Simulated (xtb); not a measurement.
xtb input (GFN2-xTB):

```bash
xtb mol.xyz --gfn 2 --ohess tight --chrg 1 --uhf 0
```
mol.xyz:
```
3

Sb     0.03459421     0.01110946     1.17131240
I      0.96290790    -1.86192277    -0.57451980
I     -1.00551730     1.84643434    -0.57625726
```

Output:

```
           -------------------------------------------------
          |                Calculation Setup                |
           -------------------------------------------------

           -------------------------------------------------
          |                 G F N 2 - x T B                 |
           -------------------------------------------------

        Reference                      10.1021/acs.jctc.8b01176
      * Hamiltonian:
        H0-scaling (s, p, d)           1.850000    2.230000    2.230000
        zeta-weighting                 0.500000
      * Dispersion:
        s8                             2.700000
        a1                             0.520000
        a2                             5.000000
        s9                             5.000000
      * Repulsion:
        kExp                           1.500000    1.000000
        rExp                           1.000000
      * Coulomb:
        alpha                          2.000000
        third order                    shell-resolved
        anisotropic                    true
        a3                             3.000000
        a5                             4.000000
        cn-shift                       1.200000
        cn-exp                         4.000000
        max-rad                        5.000000

          ...................................................
          :                      SETUP                      :
          :.................................................:
          :  # basis functions                  30          :
          :  # atomic orbitals                  27          :
          :  # shells                            9          :
          :  # electrons                        18          :
          :  max. iterations                   250          :
          :  Hamiltonian                  GFN2-xTB          :
          :  restarted?                      false          :
          :  GBSA solvation                  false          :
          :  PC potential                    false          :
          :  electronic temp.          300.0000000     K    :
          :  accuracy                    1.0000000          :
          :  -> integral cutoff          0.2500000E+02      :
          :  -> integral neglect         0.1000000E-07      :
          :  -> SCF convergence          0.1000000E-05 Eh   :
          :  -> wf. convergence          0.1000000E-03 e    :
          :  Broyden damping             0.4000000          :
          :  net charge                          1          :
          :  unpaired electrons                  0          :
          ...................................................

 iter      E             dE          RMSdq      gap      omega  full diag
   1     -9.3548100 -0.935481E+01  0.229E+01    2.46       0.0  T
   2     -8.6935689  0.661241E+00  0.266E+01    0.32       1.0  T
   3     -9.3942095 -0.700641E+00  0.135E+01    2.32       1.0  T
   4     -9.4868639 -0.926544E-01  0.350E+00    1.37       1.0  T
   5     -9.4776921  0.917178E-02  0.284E+00    1.76       1.0  T
   6     -9.4876813 -0.998922E-02  0.152E+00    1.61       1.0  T
[...]
molecular quadrupole (traceless):
                xx          xy          yy          xz          yz          zz
 q only:       -2.629      -3.539       2.160       0.138       0.076       0.469
  q+dip:       -0.320       5.659      -7.978       0.142       0.064       8.298
   full:        2.016       7.718      -8.430      -0.014      -0.019       6.414

           -------------------------------------------------
          |                Geometry Summary                 |
           -------------------------------------------------

      molecular mass/u    :      375.5687275
   center of mass at/Å    :       -0.0031328      -0.0016946      -0.0086780
  moments of inertia/u·Å² :        0.2380141E+03   0.1081221E+04   0.1319235E+04
rotational constants/cm⁻¹ :        0.7082621E-01   0.1559129E-01   0.1277834E-01

 * 2 selected distances

     #   Z          #   Z                                           value/Å
     1  51 Sb       2  53 I                                       2.6745085 (max)
     1  51 Sb       3  53 I                                       2.6743350 (min)

 * 1 distinct bonds (by element types)

   Z      Z             #   av. dist./Å        max./Å        min./Å
  51 Sb  53 I           2     2.6744217     2.6745085     2.6743350

           -------------------------------------------------
          |               Frequency Printout                |
           -------------------------------------------------
 projected vibrational frequencies (cm⁻¹)
eigval :       -0.00    -0.00    -0.00     0.00     0.00     0.00
eigval :       65.27   230.48   239.60
 reduced masses (amu)
   1:126.23   2:124.18   3:126.08   4:123.57   5:126.53   6:125.73   7:125.93   8:124.41
   9:124.05
 IR intensities (km·mol⁻¹)
   1:  1.71   2:  7.67   3:  1.06   4:  9.46   5:  1.55   6:  1.98   7:  7.72   8:  1.93
   9:  0.33
 Raman intensities (Ä⁴*amu⁻¹)
   1:  0.00   2:  0.00   3:  0.00   4:  0.00   5:  0.00   6:  0.00   7:  0.00   8:  0.00
   9:  0.00
 output can be read by thermo (or use thermo option).
 writing <g98.out> molden fake output.
 recommended (thermochemical) frequency scaling factor: 1.0
           -------------------------------------------------
          |             Thermodynamic Functions             |
           -------------------------------------------------

c2v symmetry found (for desy threshold:  0.10E+00) used in thermo

          ...................................................
          :                      SETUP                      :
          :.................................................:
          :  # frequencies                           3      :
          :  # imaginary freq.                       0      :
          :  linear?                             false      :
          :  only rotor calc.                    false      :
          :  symmetry                              c2v      :
          :  rotational number                       2      :
          :  scaling factor                  1.0000000      :
          :  rotor cutoff                   50.0000000 cm⁻¹ :
          :  imag. cutoff                  -20.0000000 cm⁻¹ :
          :.................................................:

    mode    ω/cm⁻¹     T·S(HO)/kcal·mol⁻¹    T·S(FR)/kcal·mol⁻¹   T·S(vib)
Note: The following floating-point exceptions are signalling: IEEE_DENORMAL
normal termination of xtb
   ------------------------------------------------------------------------
       1     65.27    -1.27943 ( 74.38%)    -0.97752 ( 25.62%)    -1.20209
       2    230.48    -0.55910 ( 99.78%)    -0.60383 (  0.22%)    -0.55920
       3    239.60    -0.53842 ( 99.81%)    -0.59234 (  0.19%)    -0.53852
   ------------------------------------------------------------------------

   temp. (K)  partition function   enthalpy   heat capacity  entropy
                                   cal/mol     cal/K/mol   cal/K/mol   J/K/mol
 298.15  VIB   8.05                 1141.500      5.292      7.714
         ROT  0.704E+06              888.752      2.981     29.738
         INT  0.566E+07             2030.253      8.273     37.452
         TR   0.704E+28             1481.254      4.968     43.643
         TOT                        3511.5068    13.2407    81.0942   339.2980

       T/K    H(0)-H(T)+PV         H(T)/Eh          T*S/Eh         G(T)/Eh
   ------------------------------------------------------------------------
    298.15    0.559594E-02    0.681554E-02    0.385305E-01   -0.317149E-01
   ------------------------------------------------------------------------

         :::::::::::::::::::::::::::::::::::::::::::::::::::::
         ::                  THERMODYNAMIC                  ::
         :::::::::::::::::::::::::::::::::::::::::::::::::::::
         :: total free energy          -9.515302363075 Eh   ::
         ::.................................................::
         :: total energy               -9.483587444306 Eh   ::
         :: zero point energy           0.001219594384 Eh   ::
         :: G(RRHO) w/o ZPVE           -0.032934513153 Eh   ::
         :: G(RRHO) contrib.           -0.031714918769 Eh   ::
         :::::::::::::::::::::::::::::::::::::::::::::::::::::

optimized geometry written to: xtbopt.xyz

           -------------------------------------------------
          | TOTAL ENERGY               -9.483587444306 Eh   |
          | TOTAL ENTHALPY             -9.476771907713 Eh   |
          | TOTAL FREE ENERGY          -9.515302363075 Eh   |
          | GRADIENT NORM               0.000357657771 Eh/α |
          | HOMO-LUMO GAP               1.731979510146 eV   |
           -------------------------------------------------

------------------------------------------------------------------------
------------------------------------------------------------------------
 total:
 SCF:
 ANC optimizer:
 analytical hessian:
```
